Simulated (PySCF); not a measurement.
Compound: Pd(PH3)2(C3H6), C₃H₁₂P₂Pd (singlet state).
Bonds: Pd1–P2, Pd1–P6, Pd1–C10, Pd1–C11, C10–C11, C11–C12. Hydrogens: H3, H4, H5 on P2; H7, H8, H9 on P6; H13, H14 on C10; H15 on C11; H16, H17, H18 on C12.

Level of theory: PBE0-D3(BJ)/def2-SVP geometry optimisation, gas phase, def2 core potentials past Kr in PySCF.

Problem. What internal coordinates does the optimisation give?

Solution. 
```tsv
bond	length (bohr)
Pd1–P2, Pd1–P6	4.349
Pd1–C10	4.075
Pd1–C11	4.107
P2–H3 and 5 like bonds	2.695
C10–C11	2.646
C10–H13, C10–H14	2.070
C11–C12	2.846
C11–H15	2.075
C12–H16, C12–H17, C12–H18	2.083
```

Bonds in one row agree within 0.02 bohr and their mean is given. A selection of angles:
```tsv
angle	degrees
P2–Pd1–P6	111.4
P2–Pd1–C10	108.2
P2–Pd1–C11	145.8
P6–Pd1–C10	140.5
P6–Pd1–C11	102.8
C10–Pd1–C11	37.7
Pd1–P2–H3	117.8
Pd1–P2–H4	123.6
H3–P2–H4	95.1
Pd1–P6–H7	119.6
Pd1–P6–H9	126.1
Pd1–C10–C11	71.8
Pd1–C10–H13	110.5
Pd1–C10–H14	107.7
C11–C10–H13	120.1
H13–C10–H14	115.3
Pd1–C11–C10	70.5
Pd1–C11–C12	113.7
Pd1–C11–H15	106.7
C10–C11–C12	123.0
C10–C11–H15	117.4
C12–C11–H15	114.9
C11–C12–H16	112.1
H16–C12–H17	107.0
```

Torsions: P2–Pd1–C10–C11 177° (antiperiplanar); P2–Pd1–C11–C10 -5° (synperiplanar). The mirror-image conformer, all signs reversed, is as good.

Pd1 (palladium bonded to 2 C and 2 P) has angles from 37.7° to 145.8°. The C–C distances run from 1.400 Å (C10–C11) to 1.506 Å (C11–C12), a spread of 0.106 Å. P2 (phosphorus bonded to Pd and 3 H) has angles from 94.9° to 123.6°.

Point group: C1 (no symmetry element, even within 0.4 Å). No frequency check.

Hardware: Arm Neoverse V2, one thread, no GPU, on a shared host. Cost: 2.9 min, 0.69 GiB resident at most. That covers the optimisation of the geometry.
